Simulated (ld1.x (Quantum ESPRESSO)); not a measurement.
# Configuration tests for Ac (TM)

actinium (Ac), norm-conserving Troullier–Martins (Kleinman–Bylander form), made with ld1.x (Quantum ESPRESSO) 7.5 (PW91, fully relativistic). Core [Xe] 4f14 5d10, reference 6s2 6p6 6d1 7s2 7p0. Waves: 6s (bound): rc 2.15 bohr; 6d (bound): rc 4.05 bohr; 5f channel at 0.2 Ry: rc 3.90 bohr; 6p (bound): rc 2.85 bohr. Local part: the p channel. Core correction: none.

Open shells are filled in proportion to 2j + 1 (rel_dist='average').

Occupied shells without a wave of their own: 7s. They enter only through the test configuration that unscreens the potential.

Energies are relative to the spin-unpolarised reference configuration 6s2 6p6 6d1 7s2 7p0; without spin polarisation the order of configurations can differ from experiment. Not all tests gave a result: 1 of 7 tests not solved or not reliable. Left out of the table: 6s2 6p6 6d1 7s0 7p1 (an occupied level unbound or not found, printed error -8.2 eV). The p channel is local and has no spin–orbit splitting in the pseudo-atom. The frozen-core shift is the all-electron ΔE with the core orbitals held at their reference shape minus the fully relaxed ΔE.

**Question.** Give the all-electron excitation energy and the error of the potential for: 6s2 6p6 6d1 7s1 7p0; 6s2 6p6 6d1 7s0 7p0; 6s2 6p6 6d0 7s0 7p0; 6s2 6p5 6d1 7s2 7p0; 6s2 6p6 6d1 7s1.5 7p0; 6s2 6p6 6d0 7s2 7p0.

**Answer.**

```json
{"valence configuration": "6s2 6p6 6d1 7s1 7p0", "charge": "+1", "ΔE all-electron (eV)": "6.303", "error AE − PS (meV)": "-2272", "frozen-core shift (meV)": "+0.1"}
{"valence configuration": "6s2 6p6 6d1 7s0 7p0", "charge": "+2", "ΔE all-electron (eV)": "17.573", "error AE − PS (meV)": "-6298", "frozen-core shift (meV)": "+0.5"}
{"valence configuration": "6s2 6p6 6d0 7s0 7p0", "charge": "+3", "ΔE all-electron (eV)": "34.670", "error AE − PS (meV)": "-8225", "frozen-core shift (meV)": "+2.7"}
{"valence configuration": "6s2 6p5 6d1 7s2 7p0", "charge": "+1", "ΔE all-electron (eV)": "24.879", "error AE − PS (meV)": "+597", "frozen-core shift (meV)": "+12"}
{"valence configuration": "6s2 6p6 6d1 7s1.5 7p0", "charge": "+0.5", "ΔE all-electron (eV)": "2.560", "error AE − PS (meV)": "-970", "frozen-core shift (meV)": "+0.1"}
{"valence configuration": "6s2 6p6 6d0 7s2 7p0", "charge": "+1", "ΔE all-electron (eV)": "5.153", "error AE − PS (meV)": "+103", "frozen-core shift (meV)": "+0.1"}
```

Levels in the configuration 6s2 6p6 6d1 7s1.5 7p0:

| level | all-electron (eV) | pseudo (eV) |
| --- | --- | --- |
| 6s j=1/2 | -43.167 | -43.597 |
| 6p j=1/2 | -27.881 | -23.480 |
| 6p j=3/2 | -21.155 | -23.480 |
| 6d j=3/2 | -5.035 | -5.215 |
| 6d j=5/2 | -4.616 | -4.782 |
| 7s j=1/2 | -6.281 | -8.524 |

These tests converged, but a pseudo level misses the all-electron one widely, so the file describes the atom poorly there or has found another state: 6s2 6p6 6d1 7s1 7p0: 6p by 3.7 eV; 6s2 6p6 6d1 7s0 7p0: 6p by 4.9 eV; 6s2 6p6 6d0 7s0 7p0: 6p by 5.3 eV; 6s2 6p5 6d1 7s2 7p0: 6p by 5.5 eV; 6s2 6p6 6d1 7s1.5 7p0: 6p by 4.4 eV; 6s2 6p6 6d0 7s2 7p0: 6p by 5.1 eV. ld1.x printed “convergence not achieved” for 6 of the counted tests; their residual had stalled under 1e-8, short of the target of 1e-14. The 7s level has no wave, so the channel is fitted at the deeper level alone: the likely source of the large errors.

A Bessel basis up to 400 Ry misses an occupied level by 1.41 Ry, so cutoffs and ghosts were not judged. The potential misses its own reference levels by up to 4.9 eV, so it is not fit for use.

The calculation behind this took 11 s (wall time) on one thread (processor not recorded).
